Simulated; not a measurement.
Computed with an electronic-structure code on PBE0-D4/def2-TZVP structures; ΔE is electronic, products minus reactants. CCSD(T)/CBS is the MP2 limit (def2-TZVPP, def2-QZVPP) plus CCSD(T) − MP2 in def2-TZVPP, frozen cores. DFT in def2-TZVPP. B3LYP here is the variant with VWN-RPA as its local correlation; programs differ in this. For Se outer-core shells are correlated without core-valence functions, which leaves a few kJ/mol of doubt a bond. Scalar relativity is left out up to krypton. One conformer a species, not always the lowest.

Consider the ligand exchange at the Si–Se bond: `C[Se][SiH3]` + `C[SiH](N)S` → `C[SiH](S)N[SiH3]` + `C[SeH]`.

| level | ΔE (eV) |
| --- | --- |
| B2PLYP | 0.02 |
| B3LYP | 0.05 |
| HF/def2-TZVPP | -0.03 |
| SCS-MP2/def2-TZVPP | -0.02 |
| HF/def2-QZVPP | -0.04 |
| HF/CBS(def2) | -0.04 |
| MP2/CBS(def2) | 0.06 |
| CCSD/CBS(def2) | 0.03 |

Question: What does CCSD(T)/CBS give? (Estimate.)

Answer: The calculation gave: +0.04 eV. The listed levels differ from it by -0.02, 0.01, -0.07, -0.06, -0.08, -0.08, 0.02, -0.01 eV.

Largest T1 diagnostic among the species: 0.011.

The D4 term adds −0.05 eV with B3LYP and −0.03 eV with PBE0; it sums over pairs of atoms, weighted by their polarisabilities, and B3LYP, whose exchange is more repulsive, gets the larger term.

CCSD(T)/CBS has its own doubt, a few kJ/mol and more with outer-core shells, so smaller differences from it don't rank the levels.

Wall-clock times of runs on species here (6 to 14 atoms): PBE0-D4/def2-TZVPP single point (4 runs), 1.5 to 7 s each on 2 to 4 threads, plus one NVIDIA H100 GPU for one of the runs; PBE0-D4/def2-TZVP vibrational analysis (2 runs), 43 s to 4 min each on 2 threads. They ran on AMD EPYC 7R13 or Arm Neoverse V2 (where recorded). Some hosts and some GPUs were shared with other jobs. The program was a development build.
